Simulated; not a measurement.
All-electron atom: the cobalt ion Co4+ in [Ar] 3d5. Method: scalar-relativistic Kohn-Sham, exchange-only B88, spin-polarised, spherical densities, finite nucleus; open shells are filled with parallel spins first; Fermi nuclear charge, rms radius 3.7875 fm; computed with a radial shooting solver on a logarithmic mesh with Libxc functionals.

Local quantities along the radius. ELF = 1/(1 + alpha^2) is the electron localisation function; alpha = (tau - tau_W)/tau_unif compares the Pauli kinetic energy density with that of the uniform gas (summed over spins); r v_xc is r times the local exchange-correlation potential of spin up (hartree bohr); 4 pi r^2 rho is in e/bohr. tau is taken from the large components.

r (bohr),ELF,alpha,r v_xc,4 pi r^2 rho
0.002731,1.000,0.01689,-0.1045,1.211
0.003129,1.000,0.01718,-0.1127,1.547
0.003556,1.000,0.01756,-0.1214,1.943
0.004042,1.000,0.01805,-0.1312,2.432
0.004593,1.000,0.01867,-0.1422,3.034
0.005221,1.000,0.01944,-0.1544,3.770
0.005934,1.000,0.02039,-0.1680,4.662
0.006798,1.000,0.02165,-0.1840,5.809
0.007726,0.999,0.02312,-0.2006,7.102
0.008781,0.999,0.02494,-0.2188,8.623
0.009981,0.999,0.02722,-0.2384,10.39
0.01134,0.999,0.03010,-0.2597,12.41
0.01289,0.999,0.03376,-0.2823,14.67
0.01477,0.998,0.03883,-0.3079,17.32
0.01679,0.998,0.04514,-0.3331,19.98
0.01908,0.997,0.05359,-0.3590,22.72
0.02169,0.996,0.06510,-0.3852,25.41
0.02465,0.993,0.08116,-0.4113,27.92
0.02801,0.989,0.1041,-0.4364,30.06
0.03184,0.981,0.1376,-0.4599,31.66
0.03648,0.965,0.1918,-0.4822,32.58
0.04146,0.932,0.2706,-0.4997,32.62
0.04712,0.867,0.3920,-0.5135,31.86
0.05355,0.751,0.5760,-0.5235,30.46
0.06086,0.587,0.8394,-0.5304,28.69
0.06917,0.423,1.167,-0.5355,27.01
0.07925,0.312,1.486,-0.5421,25.84
0.09007,0.281,1.598,-0.5556,25.79
0.1024,0.321,1.453,-0.5875,26.99
0.1164,0.428,1.155,-0.6426,29.32
0.1322,0.573,0.8628,-0.7092,32.29
0.1503,0.702,0.6513,-0.7712,35.04
0.1722,0.787,0.5196,-0.8225,36.67
0.1957,0.821,0.4674,-0.8525,36.14
0.2224,0.811,0.4824,-0.8625,33.33
0.2528,0.741,0.5918,-0.8525,28.67
0.2873,0.569,0.8704,-0.8272,23.21
0.3266,0.336,1.405,-0.7964,18.32
0.3741,0.198,2.013,-0.7752,15.03
0.4252,0.211,1.935,-0.8069,14.23
0.4833,0.363,1.325,-0.9069,15.21
0.5493,0.588,0.8369,-1.010,16.88
0.6243,0.737,0.5973,-1.081,17.96
0.7096,0.797,0.5048,-1.114,17.61
0.8064,0.805,0.4922,-1.112,15.67
0.9239,0.773,0.5421,-1.072,12.40
1.05,0.701,0.6531,-1.004,8.970
1.193,0.579,0.8519,-0.9124,5.875
1.356,0.414,1.190,-0.8053,3.487
1.542,0.244,1.760,-0.6920,1.876
1.752,0.118,2.732,-0.5817,0.9138
2.007,0.045,4.589,-0.4759,0.3798
2.282,0.016,7.912,-0.3916,0.1478
2.593,0.005,14.69,-0.3222,0.05042
2.947,0.001,30.13,-0.2645,0.01470
3.35,0.000,70.19,-0.2154,0.003550
3.807,0.000,190.7,-0.1739,0.0006846

On this mesh the ELF has minima near r = 0.090, 0.37 bohr, which separate the shells, and maxima near 0.20 (0.82), 0.81 (0.80).

Timing: the calculation behind this took 0.15 s (wall time) on one thread (processor not recorded).
